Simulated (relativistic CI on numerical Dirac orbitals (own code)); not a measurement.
## Calculated levels, Cm²⁷⁺

These numbers are calculated, not measured: Dirac-Coulomb-Breit CI, KLI orbitals optimised for each configuration, model QED (radiative potential, 1s self-energy scaled to tabulated hydrogen-like ionisation energies), unscaled Slater integrals (own radial code, finite nucleus).

Configuration list (outside the closed core [Kr] 4d10 4f14): 5s²5p⁶5d, 5s²5p⁶5f, 5s²5p⁵5d², 5s²5p⁶6s, 5s²5p⁶5g, 5s5p⁶5d², 5s²5p⁵5d5f, 5s²5p⁶6p, 5s²5p⁵5d5g, 5s5p⁶5d5f, 5s²5p⁶6d, 5s²5p⁵5d6s, 5p⁶5d³, 5p⁵5d⁴, 5p⁵5d³5f. Double excitations out of closed p, d and f shells are left out; levels of such configurations are missing from the list, as are those of other unlisted configurations, and high levels can miss mixing partners. These lack a partner that the ground configuration has and come out too high: 5s²5p⁵5d5g, 5s²5p⁵5d6s.

The lowest level is 5s²5p⁶5d ²D3/2, with 100 % of that term; Hund's rules for 5s²5p⁶5d give ²D with J = 3/2, in agreement.

```tsv
No.	Configuration	Term	J	E (eV)	%	Next component (%)	jj configuration (%)
1	5s²5p⁶5d	²D	3/2	0.000	100		5d3/2 (100)
2	5s²5p⁶5d	²D	5/2	15.045	100		5d5/2 (100)
3	5s²5p⁵5d²	⁴D°	3/2	110.428	43	24 ⁴F°	5p3/2^3 5d3/2^2 (97)
4	5s²5p⁵5d²	⁴D°	1/2	110.776	85	13 ²P°	5p3/2^3 5d3/2^2 (90)
5	5s²5p⁵5d²	⁴F°	5/2	112.748	36	22 ²D°	5p3/2^3 5d3/2^2 (95)
6	5s²5p⁵5d²	²G°	7/2	113.936	32	32 ⁴G°	5p3/2^3 5d3/2^2 (99)
7	5s²5p⁵5d²	²P°	3/2	118.746	27	26 ⁴P°	5p3/2^3 5d3/2^2 (94)
8	5s²5p⁵5d²	⁴D°	5/2	123.660	47	25 ⁴P°	5p3/2^3 5d3/2 5d5/2 (98)
9	5s²5p⁵5d²	⁴G°	9/2	125.753	70	17 ²G°	5p3/2^3 5d3/2 5d5/2 (99)
10	5s²5p⁵5d²	⁴D°	7/2	126.028	41	38 ⁴F°	5p3/2^3 5d3/2 5d5/2 (94)
11	5s²5p⁵5d²	⁴D°	3/2	127.464	42	36 ²D°	5p3/2^3 5d3/2 5d5/2 (94)
12	5s²5p⁵5d²	⁴P°	5/2	127.702	37	37 ²F°	5p3/2^3 5d3/2 5d5/2 (97)
13	5s²5p⁵5d²	²H°	11/2	128.468	62	38 ⁴G°	5p3/2^3 5d3/2 5d5/2 (96)
14	5s²5p⁵5d²	²G°	7/2	129.228	45	31 ²F°	5p3/2^3 5d3/2 5d5/2 (99)
15	5s²5p⁵5d²	⁴P°	1/2	130.501	32	31 ²S°	5p3/2^3 5d3/2 5d5/2 (99)
16	5s²5p⁵5d²	²F°	7/2	132.049	35	30 ⁴D°	5p3/2^3 5d3/2 5d5/2 (97)
17	5s²5p⁵5d²	⁴D°	5/2	132.494	43	41 ²D°	5p3/2^3 5d3/2 5d5/2 (98)
18	5s²5p⁵5d²	⁴S°	3/2	133.266	32	31 ²D°	5p3/2^3 5d3/2 5d5/2 (97)
19	5s²5p⁵5d²	²G°	9/2	133.878	59	21 ⁴F°	5p3/2^3 5d3/2 5d5/2 (96)
20	5s²5p⁵5d²	²F°	5/2	138.623	63	22 5s²5p⁶5f ²F°	5p3/2^3 5d3/2 5d5/2 (69)
21	5s²5p⁵5d²	⁴G°	11/2	140.938	62	38 ²H°	5p3/2^3 5d5/2^2 (96)
22	5s²5p⁵5d²	²D°	3/2	142.203	39	30 ⁴F°	5p3/2^3 5d3/2 5d5/2 (91)
23	5s²5p⁵5d²	²D°	5/2	142.576	53	19 ²F°	5p3/2^3 5d5/2^2 (98)
24	5s²5p⁵5d²	²F°	7/2	143.242	46	35 ⁴D°	5p3/2^3 5d5/2^2 (89)
25	5s²5p⁵5d²	²G°	9/2	144.216	47	42 ⁴F°	5p3/2^3 5d5/2^2 (96)
26	5s²5p⁵5d²	²P°	1/2	145.562	69	13 ⁴P°	5p3/2^3 5d5/2^2 (67)
27	5s²5p⁵5d²	²P°	1/2	148.344	59	22 ²S°	5p3/2^3 5d3/2 5d5/2 (60)
28	5s²5p⁵5d²	²F°	7/2	150.932	40	26 ⁴D°	5p3/2^3 5d5/2^2 (83)
29	5s²5p⁵5d²	²P°	3/2	153.060	60	22 ²D°	5p3/2^3 5d5/2^2 (98)
30	5s²5p⁵5d²	²P°	3/2	160.128	48	15 ⁴S°	5p3/2^3 5d5/2^2 (90)
```

Energies count from the lowest computed level; ° marks odd parity. Filled j subshells are mostly left out of the jj labels.

The mean weight of the leading LS term, summed over parents, in these 30 levels is 52 %, and that of the leading jj configuration (from the same eigenvectors) 93 %, so jj coupling describes them better and the LS labels are nominal.

At this charge energies of transitions that change n are usually good to better than 1 %, and those within a shell (Δn = 0) to a few per cent.

LS names give the leading component of a level, which can be under half, so a name can repeat, a term be missing and a line seem to break the LS rules.

Run time: the calculation behind this took 1.4 s of wall time on one thread of Intel Xeon 6975P-C (Granite Rapids). The host was shared with other jobs, which can slow a run.
